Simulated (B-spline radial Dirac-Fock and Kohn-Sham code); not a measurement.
**Scattering functions of Po⁴⁷⁺**

System: polonium as Po⁴⁷⁺, configuration [Kr] 4d1.

Level of theory: relativistic Hartree-Fock (Dirac-Fock) wave functions, averaged over the configuration; a B-spline atomic structure program. f₀ is the Fourier transform of the spherical electron density, S the Waller-Hartree incoherent function, and s = sin θ/λ. The electron scattering factor follows from the Mott-Bethe formula f_e = 0.023934 Å⁻¹·(Z − f₀)/s².

| s (Å⁻¹) | f₀ | S | f_e (Å) |
| --- | --- | --- | --- |
| 0 | 37.000 | 0.000 | – |
| 0.08 | 36.917 | 0.080 | 176.077 |
| 0.1 | 36.870 | 0.125 | 112.801 |
| 0.11 | 36.843 | 0.151 | 93.278 |
| 0.13 | 36.781 | 0.210 | 66.873 |
| 0.16 | 36.669 | 0.317 | 44.251 |
| 0.18 | 36.581 | 0.400 | 35.028 |
| 0.21 | 36.432 | 0.541 | 25.816 |
| 0.25 | 36.200 | 0.759 | 18.305 |
| 0.29 | 35.931 | 1.009 | 13.680 |
| 0.34 | 35.545 | 1.363 | 10.032 |
| 0.39 | 35.107 | 1.759 | 7.694 |
| 0.46 | 34.415 | 2.373 | 5.609 |
| 0.54 | 33.523 | 3.142 | 4.143 |
| 0.63 | 32.415 | 4.066 | 3.111 |
| 0.73 | 31.086 | 5.136 | 2.376 |
| 0.85 | 29.408 | 6.436 | 1.808 |
| 1 | 27.268 | 8.037 | 1.358 |
| 1.16 | 25.041 | 9.674 | 1.049 |
| 1.36 | 22.466 | 11.589 | 0.796 |
| 1.59 | 19.896 | 13.591 | 0.607 |
| 1.85 | 17.508 | 15.585 | 0.465 |
| 2.16 | 15.238 | 17.604 | 0.353 |

f₀ starts at the number of electrons, 37, and has fallen to half at s ≈ 1.74 Å⁻¹. The sum of ⟨r²⟩ over the electrons is 1.771 bohr². For an ion f_e diverges as s goes to zero, because of the net charge.

Values without a named source are computed, but for edge energies of neutral atoms, which are taken from tables.
